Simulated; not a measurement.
Basis-set extrapolation for `CC[SiH2][AlH2]` (PBE0-D4/def2-TZVP geometry, frozen core, the Gaussian-basis code of the program). Multiplicity 1, RHF reference.

|  | def2-TZVPP | def2-QZVPP |
| --- | --- | --- |
| HF | -611.855242 | -611.875046 |
| MP2 correlation | -0.565204 | -0.602329 |
| CCSD(T) correlation | -0.651666 | not run |

Energies in hartree. Use E(X) = E(∞) + A·exp(−7.88·√X) for Hartree–Fock and E(X) = E(∞) + B·X^(−2.97) for correlation, with X = 3 and 4, and add CCSD(T) minus MP2 of the smaller set to the MP2 limit.

Q: What is the CCSD(T) energy at the basis-set limit?

A: HF limit: -611.875046 + (-0.019804) × 0.13774 = -611.87777. MP2 limit: -0.602329 + (-0.037125) × 0.74074 = -0.62983. Higher-order term: -0.651666 − (-0.565204) = -0.08646. Total: -612.59406 hartree, 228.8 kJ/mol below CCSD(T)/def2-TZVPP.

Wall times of runs on this molecule (13 atoms): PBE0-D4/def2-TZVPP single point, 3.4 s; CCSD(T)/def2-TZVPP single point, 2 min. They ran on 4 threads of Arm Neoverse V1. The hosts were shared with other jobs. The program was a development build.
